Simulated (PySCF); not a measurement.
1,1-dichlorocyclopropane (C3H4Cl2), SMILES C1C(Cl)(C1)Cl. Atoms are numbered in the order given.

```xyz
9

Cl     1.4650     0.0000    -0.7669
C      0.0000     0.0000     0.2009
Cl    -1.4650     0.0000    -0.7669
C      0.0000     0.7571     1.4875
C      0.0000    -0.7571     1.4875
H     -0.9251     1.2747     1.7548
H      0.9251     1.2747     1.7548
H     -0.9251    -1.2747     1.7548
H      0.9251    -1.2747     1.7548
```

Geometry optimised at ωB97X-D3(BJ)/def2-SVP.

All values below come from PBE/def2-TZVP (PySCF).

Atomic charges (e):

```csv
atom,Löwdin,meta-Löwdin,IAO
Cl1,0.37,…,-0.04
C2,-0.83,…,-0.01
Cl3,0.37,…,-0.04
C4,-0.24,…,-0.30
C5,-0.24,…,-0.30
H6,0.14,…,0.17
H7,0.14,…,0.17
H8,0.14,…,0.17
H9,0.14,…,0.17
```

### Question
Fill in the missing entries. (An estimate is asked for; the answer gives what the named calculation found.)

### Answer

- Cl1, meta-Löwdin: -0.06
- C2, meta-Löwdin: 0.04
- Cl3, meta-Löwdin: -0.06
- C4, meta-Löwdin: -0.24
- C5, meta-Löwdin: -0.24
- H6, meta-Löwdin: 0.14
- H7, meta-Löwdin: 0.14
- H8, meta-Löwdin: 0.14
- H9, meta-Löwdin: 0.14

### Question
Give the Mayer and Wiberg (Löwdin basis) orders of the bonds. (Estimate from the structure and the level; the computed values follow.)

### Answer

```csv
bond,Mayer,Wiberg
Cl1–C2,1.09,1.66
C2–Cl3,1.09,1.66
C2–C4,0.98,1.28
C2–C5,0.98,1.28
C4–C5,0.97,1.27
C4–H6,0.94,0.86
C4–H7,0.94,0.86
C5–H8,0.94,0.86
C5–H9,0.94,0.86
```
